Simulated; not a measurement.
A nudged elastic band was laid between two geometries of C3H6OSi (11 atoms, charge 0, multiplicity 1).

Level of theory: RKS B3LYP-D4/6-31G.

| Property | Result |
| --- | --- |
| movable images | 7 |
| climbing image | yes |
| spring | 5.0 eV/Å² |
| optimiser | quadratic models (default) |
| start path | through a guess of the saddle point |
| force threshold | 0.05 eV/Å |
| iteration limit | 56 |
| end points | relaxed |

First end point:

```xyz
11
Properties=species:S:1:pos:R:3
C -0.332 -1.872 1.654
C -0.048 -0.722 0.804
C 0.201 0.251 0.107
Si 0.528 1.664 -1.033
O 0.022 1.327 -2.654
H 0.581 -2.439 1.875
H -1.037 -2.558 1.170
H -0.772 -1.564 2.609
H -0.181 2.872 -0.484
H 1.993 1.911 -1.154
H -0.889 1.074 -2.873
```

Last end point:

```xyz
11
Properties=species:S:1:pos:R:3
C -0.158 -1.297 1.126
C -0.220 0.148 0.949
C -0.278 1.368 0.792
Si 0.961 1.368 -1.233
O -0.265 1.004 -2.432
H 0.873 -1.639 1.262
H -0.575 -1.822 0.259
H -0.738 -1.598 2.009
H -0.543 2.383 0.988
H 1.518 -0.084 -0.970
H -0.511 0.110 -2.728
```

Problem. Which bonds break or form, and what moves?

Solution. Bonds broken: C3–Si4, Si4–H9. Bonds formed: C3–H9. C3H6OSi becomes C3H4 + H2OSi.

Problem. Give the energies along the band, and the barrier.

Solution. The forces met the threshold. The highest image is number 4 of 0 to 8, 294.2 kJ/mol above the first end and 167.4 kJ/mol above the last; the last end lies 126.8 kJ/mol above the first. Neighbouring images differ by up to 2.5 eV, so the band resolves the path poorly. A vibrational analysis at the climbing image gives one clearly imaginary mode, 1133i cm⁻¹: a first-order saddle point. The orbitals stay closed-shell, which can raise the energy where a bond breaks towards radicals; this wasn't checked here. Limits of this set-up: no polarisation functions.

| image | path coordinate (Å) | energy (kJ/mol) | C3–Si4 (Å) | Si4–H9 (Å) | C3–H9 (Å) |
| --- | --- | --- | --- | --- | --- |
| 0 | 0.00 | 0.0 | 1.84 | 1.50 | 2.71 |
| 1 | 0.88 | 0.0 | 1.84 | 1.50 | 2.71 |
| 2 | 1.76 | 0.0 | 1.84 | 1.49 | 2.74 |
| 3 | 2.64 | 54.6 | 1.83 | 1.48 | 2.25 |
| 4 | 3.52 | 294.2 | 2.08 | 1.66 | 1.36 |
| 5 | 4.75 | 165.6 | 3.03 | 2.43 | 1.07 |
| 6 | 5.97 | 148.9 | 3.05 | 2.83 | 1.06 |
| 7 | 7.19 | 136.2 | 2.70 | 2.89 | 1.06 |
| 8 | 8.42 | 126.8 | 2.37 | 2.87 | 1.07 |

Problem. What is the geometry of the highest image?

Solution. 
```xyz
11
Properties=species:S:1:pos:R:3:forces:R:3
C -0.340 -1.695 1.614 0.00 0.00 0.00
C -0.019 -0.560 0.761 0.00 0.00 0.00
C 0.260 0.411 0.052 0.00 0.00 0.00
Si 0.510 2.043 -1.219 0.00 0.00 0.00
O -0.521 1.629 -2.560 0.00 0.00 0.00
H 0.502 -1.962 2.261 0.00 0.00 0.00
H -0.591 -2.578 1.013 0.00 0.00 0.00
H -1.205 -1.482 2.255 0.00 0.00 0.00
H -0.017 1.711 0.315 0.00 0.00 0.00
H 1.955 1.676 -1.497 0.00 0.00 0.00
H -0.469 0.749 -2.975 0.00 0.00 0.00
```

Run time: 12 min on 1 thread of Arm Neoverse V2, with other jobs on the host, peak memory 0.14 GiB.
